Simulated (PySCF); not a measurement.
Precursor series Zn Cl-N(CH3)2. All species are isolated molecules in the gas phase. One relaxed conformer stands for each flexible species; it need not be the lowest.

Level of theory: PBE-D3(BJ)/def2-TZVP // TPSS-D3(BJ)/def2-SVP (PySCF 2.14.0). All candidates: neutral, multiplicity 1. 

| Item | Result |
|---|---|
| LUMO | -1.83 eV |
| HOMO | -4.93 eV |
| HOMO–LUMO gap | 3.09 eV |

### Question
Identify which member has these values.
A. [Zn(Cl)(N(CH3)2)]
B. [Zn(Cl)2]
C. [Zn(N(CH3)2)2]

### Answer
A, [Zn(Cl)(N(CH3)2)]. The others give [Zn(N(CH3)2)2]: -1.10 eV, -4.50 eV, 3.40 eV; [Zn(Cl)2]: -2.70 eV, -7.74 eV, 5.04 eV
